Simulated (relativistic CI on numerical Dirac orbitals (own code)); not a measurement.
## Radial parameters of Cm VI

These numbers are calculated, not measured: Dirac-Coulomb-Breit CI, orbitals from a KLI potential per configuration, model QED (radiative potential, 1s self-energy scaled to tabulated hydrogen-like ionisation energies), valence Slater integrals scaled by 0.85, P86 correlation energy added to each configuration (own radial code, finite nucleus).

Slater integrals F^k, G^k are unscaled and averaged over j, outside the closed core [Rn]; ζ comes from projecting the Hamiltonian with its Breit term on Σ l·s of the shell.

- 5f5: F^2(5f,5f) = 90254, F^4(5f,5f) = 59382, F^6(5f,5f) = 43747, ζ(5f) = 3302 cm⁻¹; <r>(5f) = 1.113, <r^2>(5f) = 1.459 (bohr units).
- 5f4 6d: F^2(5f,5f) = 92673, F^4(5f,5f) = 61153, F^6(5f,5f) = 45124, ζ(5f) = 3505, F^2(5f,6d) = 42005, F^4(5f,6d) = 22903, G^1(5f,6d) = 20109, G^3(5f,6d) = 16777, G^5(5f,6d) = 13192, ζ(6d) = 4129.9 cm⁻¹; <r>(5f) = 1.088, <r^2>(5f) = 1.388, <r>(6d) = 2.026, <r^2>(6d) = 4.596 (bohr units).
- 5f4 7s: F^2(5f,5f) = 93174, F^4(5f,5f) = 61531, F^6(5f,5f) = 45420, ζ(5f) = 3510.8, G^3(5f,7s) = 6219 cm⁻¹; <r>(5f) = 1.083, <r^2>(5f) = 1.375, <r>(7s) = 2.684, <r^2>(7s) = 7.962 (bohr units).

Averages of the first 7 configurations, taken without configuration mixing, which lowers the lowest level and can move excited configurations by several eV; other configurations of the list can lie among them:

```
Configuration  Parity  States  Average energy above the lowest level (eV)
          5f5     odd    2002                                         7.0
       5f4 6d    even   10010                                        23.7
       5f4 7s    even    2002                                        29.6
       5f4 7p     odd    6006                                        38.7
       5f4 8s    even    2002                                        50.1
       5f4 8p     odd    6006                                        54.1
      5f3 7s2     odd     364                                        57.9
```

The calculation behind this took 3.3 s of wall time on one thread (processor not recorded).
